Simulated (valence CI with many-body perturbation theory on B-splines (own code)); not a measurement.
## Energy levels of Ds⁵⁺

Calculated by valence CI with perturbative core correlation (CI+MBPT): five valence electrons over a frozen Dirac-Fock core [Rn] 5f14, a basis of 7 s, 7 p, 8 d, 6 f, 4 g, 1 h functions for each j, with the one-electron correlation potential Σ1, the two-electron term Σ2, the three-electron term Σ3, Breit, model QED; selected CI, second order for the rest, scaled by the run's own slope (own B-spline code, finite nucleus).

No measured levels were compared; by estimate terms of the open shell hold to 2 to 4 % of their energy, and close levels can change places; different configurations can be misplaced against each other by 1,000 to 8,000 cm⁻¹. Among the levels kept, up to 1800 cm⁻¹ of a level comes from second order outside the variational space, and about a tenth of that is noise between levels of different J, which matters for small intervals.

Levels 136 to 180 of 208, with energies above the lowest level, (6d3/2^4 6d5/2) J=5/2. "Leading %" is the weight of the configuration and term that name the level; weights of strongly mixed levels are sums over their largest components and can fall short. In the jj column 3d3/2^4 stands for four electrons in 3d with j = 3/2. Lifetimes count E1, E2, E3, M1 and M2 decay at the calculated energies, and are blank where another channel may lead or the interval is too uncertain; long ones can be off by a factor of two.

| No. | Configuration | Term | J | E (eV) | Leading % | g | Lifetime | Second component | Leading jj |
| --- | --- | --- | --- | --- | --- | --- | --- | --- | --- |
| 136 | 6d4.7p | 4P° | 3/2 | 20.703 | 11 | 1.283 | 406 ps | 7 % 6d4.7p 4D° | 6d3/2^2 6d5/2^2 7p1/2 (35 %) |
| 137 | 6d4.7p | 4F° | 5/2 | 20.987 | 10 | 1.087 | 547 ps | 10 % 6d3.7s.7p 6G° | 6d3/2^2 6d5/2^2 7p1/2 (62 %) |
| 138 | 6d4.7p | 2F° | 7/2 | 21.009 | 21 | 1.126 | 434 ps | 19 % 6d4.7p 4G° | 6d3/2^2 6d5/2^2 7p1/2 (80 %) |
| 139 | 6d3.7s2 | 2D | 5/2 | 21.156 | 52 | 1.136 | 50.5 μs | 23 % 6d3.7s2 2F | 6d3/2 6d5/2^2 7s^2 (78 %) |
| 140 | 6d4.7p | 4H° | 9/2 | 21.175 | 25 | 1.061 | 386 ps | 24 % 6d4.7p 2H° | 6d3/2^2 6d5/2^2 7p1/2 (87 %) |
| 141 | 6d3.7s2 | 2F | 7/2 | 21.387 | 71 | 1.108 | 38.8 μs | 11 % 6d3.7s2 2G | 6d3/2 6d5/2^2 7s^2 (79 %) |
| 142 | 6d3.7s.7p | 4D° | 1/2 | 21.392 | 38 | 0.146 | 280 ps | 35 % 6d3.7s.7p 6F° | 6d3/2^3 7s 7p1/2 (59 %) |
| 143 | 6d4.7p | 2D° | 3/2 | 21.451 | 17 | 1.360 | 96.7 ps | 17 % 6d4.7p 2P° | 6d3/2^4 7p3/2 (64 %) |
| 144 | 6d4.7p | 2H° | 11/2 | 21.473 | 39 | 1.119 | 231 ps | 29 % 6d4.7p 4G° | 6d3/2^2 6d5/2^2 7p1/2 (93 %) |
| 145 | 6d4.7p | 2F° | 7/2 | 21.573 | 28 | 1.087 | 295 ps | 18 % 6d4.7p 4F° | 6d3/2^2 6d5/2^2 7p1/2 (86 %) |
| 146 | 6d4.7p | 4D° | 5/2 | 21.823 | 16 | 1.142 | 259 ps | 11 % 6d4.7p 4G° | 6d3/2^2 6d5/2^2 7p1/2 (72 %) |
| 147 | 6d3.7s.7p | 6G° | 5/2 | 21.883 | 22 | 0.920 | 778 ps | 20 % 6d4.7p 4G° | 6d3/2^2 6d5/2^2 7p1/2 (48 %) |
| 148 | 6d3.7s.7p | 6F° | 3/2 | 21.995 | 11 | 1.287 | 185 ps | 10 % 6d4.7p 4P° | 6d3/2^3 7s 7p1/2 (37 %) |
| 149 | 6d4.7s | 2S | 1/2 | 22.086 | 55 | 1.777 | 54.0 μs | 20 % 6d4.7s 2P | 6d5/2^4 7s (69 %) |
| 150 | 6d3.7s2 | 2G | 9/2 | 22.395 | 54 | 1.137 | 206 μs | 25 % 6d3.7s2 4F | 6d5/2^3 7s^2 (90 %) |
| 151 | 6d3.7s.7p | 6F° | 3/2 | 22.429 | 10 | 1.268 | 288 ps | 9 % 6d4.7p 4P° | 6d3/2^2 6d5/2^2 7p1/2 (44 %) |
| 152 | 6d4.7p | 4D° | 7/2 | 22.530 | 22 | 1.256 | 294 ps | 13 % 6d4.7p 4F° | 6d3/2^2 6d5/2^2 7p1/2 (46 %) |
| 153 | 6d3.7s2 | 2D | 3/2 | 22.616 | 45 | 1.071 | 28.8 μs | 36 % 6d3.7s2 2P | 6d3/2 6d5/2^2 7s^2 (58 %) |
| 154 | 6d4.7p | 2G° | 9/2 | 22.706 | 23 | 1.174 | 343 ps | 14 % 6d4.7p 4G° | 6d3/2^2 6d5/2^2 7p1/2 (59 %) |
| 155 | 6d3.7s.7p | 6F° | 5/2 | 22.836 | 14 | 1.216 | 485 ps | 9 % 6d3.7s.7p 6G° | 6d3/2^2 6d5/2 7s 7p1/2 (51 %) |
| 156 | 6d3.7s.7p | 6G° | 7/2 | 22.917 | 35 | 1.130 | 769 ps | 7 % 6d3.7s.7p 6F° | 6d3/2^2 6d5/2 7s 7p1/2 (65 %) |
| 157 | 6d3.7s.7p | 6D° | 1/2 | 23.038 | 37 | 2.121 | 767 ps | 11 % 6d3.7s.7p 4P° | 6d3/2^2 6d5/2 7s 7p1/2 (66 %) |
| 158 | 6d4.7p | 4F° | 5/2 | 23.087 | 14 | 1.274 | 327 ps | 14 % 6d4.7p 2D° | 6d3/2 6d5/2^3 7p1/2 (68 %) |
| 159 | 6d3.7s.7p | 6D° | 3/2 | 23.236 | 17 | 1.172 | 398 ps | 17 % 6d4.7p 2D° | 6d3/2^2 6d5/2^2 7p1/2 (40 %) |
| 160 | 6d4.7p | 2H° | 9/2 | 23.285 | 13 | 1.107 | 632 ps | 7 % 6d4.7p 4F° | 6d3/2 6d5/2^3 7p1/2 (38 %) |
| 161 | 6d3.7s.7p | 6G° | 7/2 | 23.449 | 12 | 1.127 | 366 ps | 11 % 6d4.7p 4G° | 6d3/2 6d5/2^3 7p1/2 (44 %) |
| 162 | 6d4.7p | 6D° | 5/2 | 23.524 | 21 | 1.355 | 182 ps | 10 % 6d4.7p 4D° | 6d3/2^3 6d5/2 7p3/2 (48 %) |
| 163 | 6d4.7p | 4P° | 3/2 | 23.611 | 15 | 1.219 | 239 ps | 14 % 6d4.7p 4F° | 6d3/2^2 6d5/2^2 7p1/2 (37 %) |
| 164 | 6d4.7p | 4F° | 3/2 | 23.617 | 29 | 1.284 | 101 ps | 26 % 6d4.7p 6P° | 6d3/2^3 6d5/2 7p3/2 (73 %) |
| 165 | 6d4.7p | 4H° | 11/2 | 23.683 | 14 | 1.120 | 637 ps | 11 % 6d4.7p 4I° | 6d3/2 6d5/2^3 7p1/2 (60 %) |
| 166 | 6d4.7p | 4D° | 5/2 | 23.716 | 12 | 1.225 | 194 ps | 12 % 6d4.7p 2D° | 6d3/2^2 6d5/2^2 7p1/2 (37 %) |
| 167 | 6d4.7p | 2F° | 7/2 | 23.728 | 17 | 1.113 | 307 ps | 14 % 6d4.7p 4H° | 6d3/2 6d5/2^3 7p1/2 (75 %) |
| 168 | 6d4.7p | 4D° | 1/2 | 23.807 | 26 | 1.013 | 240 ps | 14 % 6d4.7p 2P° | 6d3/2^3 6d5/2 7p3/2 (38 %) |
| 169 | 6d4.7p | 4D° | 1/2 | 24.002 | 23 | 1.197 | 324 ps | 15 % 6d4.7p 2P° | 6d3/2 6d5/2^3 7p1/2 (61 %) |
| 170 | 6d4.7p | 4F° | 3/2 | 24.061 | 21 | 1.082 | 253 ps | 11 % 6d4.7p 4D° | 6d3/2 6d5/2^3 7p1/2 (52 %) |
| 171 | 6d4.7p | 4I° | 9/2 | 24.065 | 11 | 1.142 | 364 ps | 8 % 6d4.7p 4F° | 6d3/2 6d5/2^3 7p1/2 (53 %) |
| 172 | 6d4.7p | 4G° | 5/2 | 24.101 | 20 | 0.978 | 397 ps | 17 % 6d3.7s.7p 4G° | 6d3/2 6d5/2^3 7p1/2 (40 %) |
| 173 | 6d4.7p | 6D° | 1/2 | 24.155 | 19 | 1.521 | 154 ps | 17 % 6d4.7p 2P° | 6d3/2^3 6d5/2 7p3/2 (43 %) |
| 174 | 6d3.7s.7p | 6D° | 7/2 | 24.241 | 12 | 1.262 | 470 ps | 7 % 6d4.7p 2G° | 6d3/2^2 6d5/2 7s 7p1/2 (44 %) |
| 175 | 6d4.7p | 4F° | 9/2 | 24.311 | 17 | 1.146 | 366 ps | 12 % 6d3.7s.7p 6G° | 6d3/2 6d5/2^3 7p1/2 (43 %) |
| 176 | 6d4.7p | 2K° | 13/2 | 24.359 | 40 | 1.046 | 416 ps | 15 % 6d4.7p 4H° | 6d3/2 6d5/2^3 7p1/2 (93 %) |
| 177 | 6d3.7s.7p | 6D° | 5/2 | 24.416 | 15 | 1.226 | 222 ps | 8 % 6d3.7s.7p 4G° | 6d3/2^2 6d5/2 7s 7p1/2 (51 %) |
| 178 | 6d4.7p | 4G° | 11/2 | 24.420 | 19 | 1.135 | 302 ps | 16 % 6d4.7p 2H° | 6d3/2 6d5/2^3 7p1/2 (61 %) |
| 179 | 6d3.7s2 | 2D | 3/2 | 24.559 | 68 | 0.939 | 14.6 μs | 14 % 6d3.7s2 2P | 6d5/2^3 7s^2 (56 %) |
| 180 | 6d3.7s.7p | 2D° | 3/2 | 24.650 | 8 | 0.936 | 236 ps | 7 % 6d4.7p 4F° | 6d3/2^2 6d5/2 7s 7p1/2 (40 %) |

Where two levels of one J and parity lie close, their mixing, g and order are uncertain.

Time and hardware: the run behind this needed 16 min (wall time) on one thread of Intel Xeon at 2.3 GHz. The host was shared, so the time is rough.
